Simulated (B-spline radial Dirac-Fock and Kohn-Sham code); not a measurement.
**Auger decay of the L2 hole in Es**

System: atomic einsteinium, configuration [Rn] 5f11 7s2.

These are calculated numbers from a B-spline atomic structure program; the model is independent-particle radiative and Coulomb Auger rates from relativistic LDA hole-state orbitals, with Dirac-Fock energies. Kinetic energies are configuration averages from the vacuum level; the two-hole energies are estimated from single-hole states.

```
transition  kinetic energy (eV)  width (meV)  share (%)
   L2-L3M3                83.57          225        3.8
   L2-L3M4                709.6         1310       22.5
   L2-L3M5                971.9          285        4.9
   L2-L3N2               3724.0          268        4.6
   L2-L3N3               4087.2         49.7        0.8
   L2-L3N4               4391.3          270        4.6
   L2-L3N5               4458.2         61.7        1.1
   L2-L3O2               5094.6         63.4        1.1
   L2-L3O4               5309.2         56.6        1.0
   L2-M1M2              12217.1          162        2.8
   L2-M2M2              12613.9          159        2.7
   L2-M2M3              13931.2          364        6.2
   L2-M2M4              14581.4          156        2.7
   L2-M2M5              14819.3          217        3.7
   L2-M3M4              15876.9          177        3.0
   L2-M4M4              16514.8          120        2.1
   L2-M4M5              16763.7          482        8.2
   L2-M2N2              17552.0         70.7        1.2
   L2-M2N3              17908.5         95.8        1.6
   L2-M2N5              18278.5         56.6        1.0
   L2-M3N2              18847.1         63.4        1.1
   L2-M4N4              20163.0         51.7        0.9
   L2-M4N5              20225.6          115        2.0
   L2-M5N4              20409.5         83.9        1.4
```

Coster-Kronig rates are the weakest part of this model and often come out 1.5 to 2.5 times too large. The listed channels hold 85 % of the non-radiative rate. Summed by principal shells, of 5.85 eV in all: LMM 32.8 %, LLM 31.2 %, LMN 14.9 %, LLN 12.0 %, LMO 3.3 %, LLO 2.6 %.
